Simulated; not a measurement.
A set of 12 reactions (ligand exchange), with CCSD(T)/CBS values in kJ/mol:

```csv
reaction,ΔE
`BOC` + `C[NH][ZnH]` → `B[N](C)[ZnH]` + CH₃OH,-13.3
`N=[CH][Al]([F])[SH]` + `O[SiH3]` → `[F][Al]([SH])[O][SiH3]` + `C=N`,-160.9
`F[Si](F)(S)Cl` + HBr → `F[Si](F)(Cl)Br` + H₂S,-30.1
`BOC` + `C[NH][GeH3]` → `B[N](C)[GeH3]` + CH₃OH,-7.9
`C[BH][GeH3]` + HI → `CBI` + GeH₄,-89.8
`C[CH]([AlH2])BF` + `B[SiH2]O` → `B[SiH2]OBF` + `C[CH2][AlH2]`,-115.6
`B[SiH](N)F` + H₂Se → `N[SiH](F)[SeH]` + BH₃,-86.9
`[NH2][Mg][Cl]` + CH₃OH → `C[O][Mg][Cl]` + NH₃,-62.3
`CB(C)C=O` + CH₃NH₂ → `CNB(C)C` + `C=O`,-137.9
`O[SiH2][SiH2]CCl` + HBr → `O[SiH2][SiH2]Br` + `CCl`,-107.9
`O=C(S)N[SiH3]` + `C=C[Si](N)(O)Cl` → `C=C[Si](N)(Cl)O[SiH3]` + `NC(=O)S`,-53.1
`NC[SiH2]S[SiH3]` + `BO` → `BO[SiH2]S[SiH3]` + CH₃NH₂,-99.6
```

Gas-phase electronic energies from the program, PBE0-D4/def2-TZVP geometries. CBS: MP2 limit from def2 TZ/QZ plus the TZ coupled-cluster correction, frozen cores. This one scheme is used for every species. DFT in def2-TZVPP. B3LYP here is the variant with VWN-RPA as its local correlation; programs differ in this. Elements past krypton have def2 core potentials. For Br, Ge, I, Mg, Se outer-core shells are correlated without core-valence functions, which leaves a few kJ/mol of doubt a bond. Scalar relativity is left out up to krypton. One conformer a species, not always the lowest.

(1) Give the mean, mean absolute and largest difference (level minus CCSD(T)/CBS, kJ/mol) for: PBE-D4, r2SCAN-D4, ωB97X-V, ωB97M-V, B2PLYP, PBE, r2SCAN, PBE0, B3LYP, SCS-MP2/def2-TZVPP, CCSD/def2-TZVPP, HF/def2-QZVPP, MP2/def2-QZVPP, HF/CBS(def2). (An estimate is asked.)

The largest T1 diagnostic in the set is 0.016, for `B[N](C)[ZnH]` (customary mark 0.02).

CCSD(T)/CBS is a level of theory with its own doubt, and the functionals carry their triple-zeta basis error, so these figures describe this set and don't rank the functionals.

## Answers

(1) The program gave:
| level | mean | mean absolute | largest |
| --- | --- | --- | --- |
| PBE-D4 | 7.2 | 7.3 | 18.3 |
| r2SCAN-D4 | 1.7 | 2.2 | 5.2 |
| ωB97X-V | 2.4 | 3.0 | 5.6 |
| ωB97M-V | 1.8 | 2.1 | 4.5 |
| B2PLYP | -0.1 | 3.0 | -6.5 |
| PBE | 7.7 | 7.7 | 18.1 |
| r2SCAN | 1.8 | 2.4 | 6.1 |
| PBE0 | 4.1 | 4.5 | 9.6 |
| B3LYP | 1.8 | 4.8 | 9.9 |
| SCS-MP2/def2-TZVPP | -2.1 | 2.7 | -6.3 |
| CCSD/def2-TZVPP | 0.0 | 2.8 | -5.5 |
| HF/def2-QZVPP | -7.2 | 13.1 | -26.3 |
| MP2/def2-QZVPP | -2.9 | 3.0 | -9.9 |
| HF/CBS(def2) | -7.3 | 13.3 | -26.5 |

Wall-clock times of runs on species here (2 to 15 atoms): PBE-D4/def2-TZVPP single point (43 runs), 0.2 to 8.5 s each on 2 to 4 threads, plus one NVIDIA H100 GPU for 3 of the runs; wB97X-V/def2-TZVPP single point (43 runs), 0.45 to 19 s each on 2 to 4 threads, plus one NVIDIA H100 GPU for 3 of the runs; MP2/def2-QZVPP single point (29 runs), 4 to 70 s each on 2 to 4 threads, plus one NVIDIA H100 GPU for 4 of the runs; PBE0-D4/def2-TZVP vibrational analysis (36 runs), 2.9 s to 4.7 min each on 2 to 4 threads, plus one NVIDIA H100 GPU for one of the runs. They ran on various AMD EPYC, Arm Neoverse and Intel Xeon processors (where recorded). Some hosts and some GPUs were shared with other jobs. The program was a development build.
